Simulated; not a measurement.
The gradient vanishes at this geometry of [Ru(O)4]+.

```xyz
5

Ru    -0.0172     0.0624    -0.0443
O      1.1504     0.6966    -1.0306
O      0.6577    -0.9235     1.1764
O     -1.0110    -1.1124    -0.9116
O     -0.9482     1.2721     0.5946
```
Charge +1, spin multiplicity 2.

Problem. Minimum or saddle, according to r2SCAN/def2-TZVP with def2 ECPs, unrestricted as run?

Solution. Minimum. Modes (cm⁻¹): 162, 282, 297, 309, 317, 367, 864, 1018, 1022. No other multiplicity that converged ends lower. <S²> is 0.89 against 0.75 for a pure state. Spin–orbit coupling is left out, which matters for heavy atoms.
